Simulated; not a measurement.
Program: an electronic-structure code. Geometries: PBE0-D4/def2-TZVP. ΔE: electronic, gas phase. CBS: MP2 limit from def2 TZ/QZ plus the TZ coupled-cluster correction, frozen cores. Each species was taken in one conformer, which may not be the lowest.

`CC(C)[NH][AlH][Cl]` + `BB(C)F` → `CC(C)[NH][AlH2]` + `CB(F)BCl`  (redistribution)

`CC(C)[NH][AlH][Cl]`:

Z-matrix (Å, degrees):
```
C
C 1 1.522
H 1 1.093 2 111.3
H 1 1.092 2 110.8 3 120.9
H 1 1.095 2 110.3 3 -119.6
C 2 1.522 1 111.1 3 57.1
N 2 1.454 1 111.3 3 -178.1
H 2 1.098 1 107.9 3 -61.0
H 6 1.095 2 110.3 1 62.5
H 6 1.093 2 111.3 1 -57.1
H 6 1.092 2 110.8 1 -178.0
Al 7 1.757 2 127.7 1 117.9
H 7 1.011 2 111.8 1 -62.2
Cl 12 2.100 7 117.6 2 180.0
H 12 1.572 7 121.4 2 -0.0
```

`BB(C)F`:

```xyz
9

B    -0.457    0.638    1.419
B    -0.557   -0.159   -0.057
C     0.668   -0.390   -1.005
F    -1.740   -0.624   -0.482
H    -0.216    0.055    2.438
H    -0.559    1.830    1.507
H     1.635   -0.112   -0.583
H     0.517    0.201   -1.917
H     0.709   -1.439   -1.320
```

`CC(C)[NH][AlH2]`:

Z-matrix (Å, degrees):
```
C
C 1 1.523
H 1 1.095 2 110.4
H 1 1.092 2 110.7 3 -119.5
H 1 1.093 2 111.4 3 119.7
C 2 1.523 1 111.0 3 -62.6
N 2 1.453 1 111.4 3 62.2
H 2 1.097 1 108.0 3 179.2
H 6 1.092 2 110.7 1 -178.0
H 6 1.095 2 110.4 1 62.5
H 6 1.093 2 111.3 1 -57.1
Al 7 1.768 2 128.7 1 117.5
H 7 1.012 2 111.3 1 -62.4
H 12 1.585 7 117.4 2 0.0
H 12 1.584 7 117.8 2 -180.0
```

`CB(F)BCl`:

Cartesian coordinates in Å:
```
C -0.130 0.469 1.213
B 0.572 0.157 -0.146
F 1.889 0.365 -0.240
B -0.229 -0.477 -1.503
Cl -0.484 -2.204 -1.597
H -1.127 0.901 1.087
H -0.282 -0.485 1.736
H 0.468 1.113 1.862
H -0.676 0.159 -2.412
```

```json
{"species": "`CC(C)[NH][AlH][Cl]`", "MP2/def2-QZVPP energy (Eh)": "-876.01878"}
{"species": "`BB(C)F`", "MP2/def2-QZVPP energy (Eh)": "-190.36752"}
{"species": "`CC(C)[NH][AlH2]`", "MP2/def2-QZVPP energy (Eh)": "-416.78907"}
{"species": "`CB(F)BCl`", "MP2/def2-QZVPP energy (Eh)": "-649.56882"}
```

Q: Work out ΔE.

A: ΔE = (-416.78907) + (-649.56882) − (-876.01878) − (-190.36752) = 0.02841 Eh = +17.8 kcal/mol. CCSD(T)/CBS gives +17.6 kcal/mol.

Largest T1 diagnostic among the species: 0.013.

From PBE to PBE0 (25 % exact exchange), in def2-TZVPP and without D4, ΔE moves by +1.7 kcal/mol. In def2-TZVPP, CCSD(T) changes the Hartree–Fock value by −4.1 kcal/mol (the triples alone add −0.9 kcal/mol) and MP2 changes it by −3.6 kcal/mol.

Wall-clock times of runs on species here (9 to 15 atoms): PBE0-D4/def2-TZVPP single point (4 runs), 2 to 6.5 s each on 2 to 4 threads, plus one NVIDIA H100 GPU for one of the runs; MP2/def2-QZVPP single point (4 runs), 8 to 48 s each on 2 to 4 threads, plus one NVIDIA H100 GPU for one of the runs; PBE0-D4/def2-TZVP relaxation (4 runs), 20 s to 5.4 min each on 2 to 4 threads, plus one NVIDIA H100 GPU for one of the runs; CCSD(T)/def2-TZVPP single point (4 runs), 11 s to 17 min each on 2 to 4 threads, plus one NVIDIA H100 GPU for one of the runs; PBE0-D4/def2-TZVP vibrational analysis (3 runs), 75 s to 4.3 min each on 2 to 4 threads. They ran on various AMD EPYC and Arm Neoverse processors. The hosts and some GPUs were shared, and the program was a development build.
